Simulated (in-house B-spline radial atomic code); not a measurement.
# Fm4+: [Ne] 3s2 (3p1/2)1 (3p3/2)4 3d10 4s2 4p6 4d10 4f14 5s1 5p6 5d10 5f12 6s2 6p6 (with a hole in an inner shell)

Method: Dirac-Hartree-Fock, average of the jj configuration, Fermi nucleus of rms radius 5.88517 fm. Calculated with a B-spline radial code for spherical atoms.

Z_r = [3n² - l(l+1)]/(2<r>); Z_e = n√(-2ε); the last column is Slater's effective charge. Values are occupation-weighted means over j. An effective charge above Z reflects the relativistic contraction of the inner shells.

```json
{"shell": "1s", "electrons": "2", "ε (eV)": "-143290", "<r> (bohr)": "0.012", "Z_r": "124.97", "Z_e": "102.62", "Slater": "99.70"}
{"shell": "2s", "electrons": "2", "ε (eV)": "-28007", "<r> (bohr)": "0.04942", "Z_r": "121.40", "Z_e": "90.74", "Slater": "95.85"}
{"shell": "2p", "electrons": "6", "ε (eV)": "-23170", "<r> (bohr)": "0.04709", "Z_r": "106.17", "Z_e": "82.53", "Slater": "95.85"}
{"shell": "3s", "electrons": "2", "ε (eV)": "-7426.9", "<r> (bohr)": "0.129", "Z_r": "104.66", "Z_e": "70.09", "Slater": "89.10"}
{"shell": "3p", "electrons": "5", "ε (eV)": "-5896.6", "<r> (bohr)": "0.1366", "Z_r": "91.48", "Z_e": "62.45", "Slater": "89.10"}
{"shell": "3d", "electrons": "10", "ε (eV)": "-4801.4", "<r> (bohr)": "0.1241", "Z_r": "84.59", "Z_e": "56.36", "Slater": "79.85"}
{"shell": "4s", "electrons": "2", "ε (eV)": "-2087.3", "<r> (bohr)": "0.2775", "Z_r": "86.49", "Z_e": "49.54", "Slater": "73.10"}
{"shell": "4p", "electrons": "6", "ε (eV)": "-1630", "<r> (bohr)": "0.2985", "Z_r": "77.04", "Z_e": "43.78", "Slater": "73.10"}
{"shell": "4d", "electrons": "10", "ε (eV)": "-1147.7", "<r> (bohr)": "0.3104", "Z_r": "67.66", "Z_e": "36.74", "Slater": "61.85"}
{"shell": "4f", "electrons": "14", "ε (eV)": "-697", "<r> (bohr)": "0.2989", "Z_r": "60.22", "Z_e": "28.63", "Slater": "50.45"}
{"shell": "5s", "electrons": "1", "ε (eV)": "-540.72", "<r> (bohr)": "0.5665", "Z_r": "66.20", "Z_e": "31.52", "Slater": "43.70"}
{"shell": "5p", "electrons": "6", "ε (eV)": "-383.39", "<r> (bohr)": "0.6319", "Z_r": "57.76", "Z_e": "26.54", "Slater": "43.70"}
{"shell": "5d", "electrons": "10", "ε (eV)": "-215.47", "<r> (bohr)": "0.7297", "Z_r": "47.28", "Z_e": "19.90", "Slater": "30.85"}
{"shell": "6s", "electrons": "2", "ε (eV)": "-118.6", "<r> (bohr)": "1.226", "Z_r": "44.05", "Z_e": "17.71", "Slater": "13.90"}
{"shell": "6p", "electrons": "6", "ε (eV)": "-77.078", "<r> (bohr)": "1.477", "Z_r": "35.89", "Z_e": "14.28", "Slater": "13.90"}
{"shell": "5f", "electrons": "12", "ε (eV)": "-64.468", "<r> (bohr)": "0.9673", "Z_r": "32.57", "Z_e": "10.88", "Slater": "20.15"}
```

The least bound orbital is 5f7/2 at -63.43 eV, while the most diffuse is 6p3/2 (<r> = 1.549 bohr against 0.977 bohr): energy order and size order differ. The part-filled 3p shell lies below the filled 6p shell in orbital energy.

For the 1s electron the small component carries 15.5 % of the norm, the zero-frequency Breit interaction raises the level by 679 eV, self-energy by 496.6 eV, and vacuum polarisation lowers it by 141.2 eV.

Cost: the run behind this took 1.8 s of wall time on one thread (processor not recorded).
